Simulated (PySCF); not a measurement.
Can point charges reproduce the dipole moment of `[Cl][Ge]([Cl])([Cl])[N]1CCCC1` (GeCl3(pyrrolidide))?

Coordinates (PBE0-D3(BJ)/def2-SVP, Å) and charges (e) from the PBE0/pcSseg-1 (pcSseg-2 on Ge) density (PySCF):

```csv
atom,x,y,z,Mulliken,IAO,Hirshfeld,ESP-fitted
Ge1,1.237,1.817,0.843,+0.5985,+1.0696,+0.4327,+0.0044
Cl2,1.471,1.580,2.967,-0.1653,-0.3016,-0.1476,-0.0770
Cl3,3.199,1.881,-0.001,-0.1451,-0.2810,-0.1199,-0.0527
Cl4,0.215,3.670,0.542,-0.1488,-0.2836,-0.1225,-0.0550
N5,0.309,0.506,0.073,-0.8153,-0.4948,-0.1790,-0.0373
C6,-1.148,0.416,0.162,+0.0718,-0.1465,-0.0265,+0.0246
C7,-1.469,-0.830,-0.657,-0.2539,-0.2546,-0.0644,-0.1416
C8,-0.252,-1.717,-0.418,-0.2638,-0.2555,-0.0650,-0.0784
C9,0.907,-0.724,-0.446,+0.0841,-0.1439,-0.0257,-0.0937
H10,-1.631,1.322,-0.237,+0.1361,+0.1432,+0.0353,+0.0357
H11,-1.488,0.293,1.209,+0.1194,+0.1220,+0.0314,+0.0599
H12,-1.547,-0.570,-1.724,+0.1308,+0.1361,+0.0425,+0.0736
H13,-2.417,-1.298,-0.354,+0.1341,+0.1439,+0.0482,+0.0641
H14,-0.318,-2.187,0.577,+0.1301,+0.1355,+0.0421,+0.0567
H15,-0.136,-2.519,-1.162,+0.1332,+0.1434,+0.0480,+0.0608
H16,1.761,-1.064,0.162,+0.1289,+0.1380,+0.0382,+0.0958
H17,1.279,-0.577,-1.476,+0.1253,+0.1297,+0.0323,+0.0601
```

Compute μ = Σ q r for each scheme (1 e·Å = 4.803 D) and compare with the dipole of the full density.

The full density gives (-1.80, -2.71, -1.35) D, 3.52 D in size; dipole vectors point from the negative to the positive end.

```json
{"scheme": "Mulliken", "μx": "-1.99", "μy": "-3.05", "μz": "-1.34", "size (D)": "3.88", "share of the full size (%)": "110", "angle to the full dipole (°)": "2"}
{"scheme": "IAO", "μx": "-1.84", "μy": "-2.77", "μz": "-1.43", "size (D)": "3.63", "share of the full size (%)": "103", "angle to the full dipole (°)": "1"}
{"scheme": "Hirshfeld", "μx": "-1.09", "μy": "-1.65", "μz": "-1.01", "size (D)": "2.22", "share of the full size (%)": "63", "angle to the full dipole (°)": "4"}
{"scheme": "ESP-fitted", "μx": "-1.83", "μy": "-2.77", "μz": "-1.36", "size (D)": "3.59", "share of the full size (%)": "102", "angle to the full dipole (°)": "0"}
```

Which set comes closest?

Length of the difference vector: ESP-fitted 0.08 D, IAO 0.11 D, Mulliken 0.40 D, Hirshfeld 1.32 D. Closest: ESP-fitted. ESP charges are fitted to the potential around the molecule, whose slowest-falling term is the dipole's. The schemes that divide the density aren't constrained to reproduce the dipole.

What is left for the Hirshfeld atoms' own dipoles?

The Hirshfeld atoms' densities add up to the full density, so μ = Σ q r + Σ (atomic dipoles). The atomic dipoles sum to (-1.80, -2.71, -1.35) − (-1.09, -1.65, -1.01) = (-0.71, -1.06, -0.34) D, 1.32 D in size.

With the origin at the mean of the coordinates, (-0.002, 0.000, 0.004) Å, which are the largest single terms, by size, of the Mulliken dipole along the direction of the full one?

Ge1 -6.76, Cl2 +2.47, N5 +2.25, Cl4 +2.24, Cl3 +2.15 D; all 17 atoms together +3.88 D. The single terms depend on the origin, their sum doesn't.

Give the size of the full dipole in other units.

3.52 D = 1.385 au = 0.733 e·Å = 11.74 × 10⁻³⁰ C·m.

One conformer (not necessarily the lowest) at the PBE0-D3(BJ)/def2-SVP geometry, without solvent, vibrations or thermal averaging. The calculation is non-relativistic, for germanium too.

Timing: the PBE0/pcSseg-1 Ge:pcSseg-2 NMR shielding run behind this (17 atoms in its input) needed 1.9 min of wall time on 2 threads of Intel Xeon Platinum 8259CL, with a peak memory of 2.2 GiB. The host was shared with other jobs, which can slow a run.
